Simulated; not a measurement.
Exchange energies: the exact (Fock) value of the Kohn-Sham orbitals and density-functional approximations, in hartree. Species: Ac3+ [Rn]; Pd [Kr] 4d10; Te4+ [Kr] 4d10 5s2; C3+ [He] 2s1; O+ [He] 2s2 2p3. Calculated with a radial shooting solver on a logarithmic mesh with Libxc functionals: non-relativistic Kohn-Sham, r2SCAN, spin-polarised, spherical densities, point nucleus; meta-GGA in the generalised Kohn-Sham scheme. Every spin shell is full or empty, so the densities are truly spherical. Functionals are evaluated on that one density, not self-consistently.

functional      Ac3+        Pd      Te4+       C3+        O+
exact       -407.967  -139.033  -167.637  -3.94907  -7.90295
LDA          -392.92   -132.12   -159.56   -3.4219   -7.0787
PBE          -406.37   -138.50   -166.91   -3.8964   -7.8365
PBEsol       -400.71   -135.85   -163.86   -3.7267   -7.5511
PW91         -407.92   -139.09   -167.60   -3.9088   -7.8662
WC           -405.32   -137.86   -166.18   -3.8166   -7.7151
AM05         -393.65   -132.61   -160.12   -3.5376   -7.2245
B86b         -407.71   -139.10   -167.61   -3.9320   -7.8953
G96          -409.67   -139.56   -168.20   -3.9432   -7.8941
revTPSS      -404.11   -137.84   -166.07   -3.9579   -7.8939
MS2          -405.05   -138.32   -166.63   -3.9653   -7.9282
TASK         -400.69   -135.86   -163.91   -3.8904   -7.7009
MVS          -408.09   -139.19   -167.76   -3.9401   -7.8844

Cost: 5 timed runs behind this took 0.08 to 0.25 s of wall time each (median 0.18 s), on one thread of Arm Neoverse V2. The hosts were shared, so the times are rough.
